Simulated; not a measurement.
Results of a calculation; reference values are marked as such.
Cm+, configuration [Rn] 5f7 6d1 7s1 (not the ground configuration).

Level of theory: Dirac Kohn-Sham, PBE, spin-unpolarised, spherical densities, finite nucleus; open shells are shared between the two j in proportion to 2j + 1; Fermi nuclear charge, rms radius 5.8153 fm (a radial shooting solver on a logarithmic mesh with Libxc functionals).

Energy parts (eV):
total: -852779.90
kinetic: 1068309.40
electron-nucleus: -2222240.60
Hartree: 315244.95
exchange-correlation: -14093.65

Orbitals (lengths in bohr, moments of r in powers of bohr):
| orbital | occ. | eigenvalue (eV) | <r^2> | <r^4> | small-component weight |
|---|---|---|---|---|---|
| 1s1/2 | 2 | -128368.3 | 0.0002319 | 1.560e-07 | 1.41e-01 |
| 2s1/2 | 2 | -24378.91 | 0.003390 | 0.00002069 | 3.34e-02 |
| 2p1/2 | 2 | -23573.29 | 0.002309 | 0.00001164 | 3.37e-02 |
| 2p3/2 | 4 | -18834.27 | 0.003469 | 0.00002368 | 2.79e-02 |
| 3s1/2 | 2 | -6245.563 | 0.02196 | 0.0007343 | 1.16e-02 |
| 3p1/2 | 2 | -5871.340 | 0.01961 | 0.0006163 | 1.15e-02 |
| 3p3/2 | 4 | -4767.250 | 0.02568 | 0.001033 | 9.85e-03 |
| 3d3/2 | 4 | -4172.041 | 0.01916 | 0.0006461 | 9.74e-03 |
| 3d5/2 | 6 | -3953.558 | 0.02076 | 0.0007469 | 9.33e-03 |
| 4s1/2 | 2 | -1637.949 | 0.1009 | 0.01458 | 4.26e-03 |
| 4p1/2 | 2 | -1465.668 | 0.09998 | 0.01465 | 4.17e-03 |
| 4p3/2 | 4 | -1171.648 | 0.1265 | 0.02326 | 3.52e-03 |
| 4d3/2 | 4 | -897.1256 | 0.1245 | 0.02379 | 3.30e-03 |
| 4d5/2 | 6 | -843.8405 | 0.1327 | 0.02695 | 3.15e-03 |
| 4f5/2 | 6 | -482.4091 | 0.1232 | 0.02667 | 2.81e-03 |
| 4f7/2 | 8 | -468.0220 | 0.1271 | 0.02831 | 2.75e-03 |
| 5s1/2 | 2 | -377.9280 | 0.4218 | 0.2489 | 1.43e-03 |
| 5p1/2 | 2 | -308.6089 | 0.4532 | 0.2922 | 1.33e-03 |
| 5p3/2 | 4 | -235.4103 | 0.5734 | 0.4685 | 1.10e-03 |
| 5d3/2 | 4 | -133.3986 | 0.7077 | 0.7529 | 8.93e-04 |
| 5d5/2 | 6 | -122.4560 | 0.7580 | 0.8659 | 8.42e-04 |
| 6s1/2 | 2 | -61.9735 | 2.032 | 5.937 | 3.51e-04 |
| 6p1/2 | 2 | -41.4346 | 2.534 | 9.572 | 2.82e-04 |
| 6p3/2 | 4 | -29.5642 | 3.460 | 18.12 | 2.06e-04 |
| 5f5/2 | 3 | -13.8365 | 1.796 | 7.108 | 4.21e-04 |
| 5f7/2 | 4 | -12.4375 | 1.926 | 8.396 | 4.00e-04 |
| 7s1/2 | 1 | -9.8729 | 14.13 | 297.0 | 4.85e-05 |
| 6d3/2 | 0.4 | -8.2694 | 8.780 | 138.7 | 8.09e-05 |
| 6d5/2 | 0.6 | -7.5720 | 9.881 | 175.7 | 7.11e-05 |

The highest occupied level is 6d5/2 at -7.572 eV. The electron density at the nucleus is 8.671e+06 e/bohr^3. The density falls to 0.001 e/bohr^3 at r = 4.64 bohr. Summed over all electrons, <r^2> = 75.43 bohr^2, which gives a Langevin (diamagnetic) susceptibility term of -59.7 x 10^-6 cm^3/mol.

Timing: the run behind this took 0.24 s of wall time on one thread (processor not recorded).
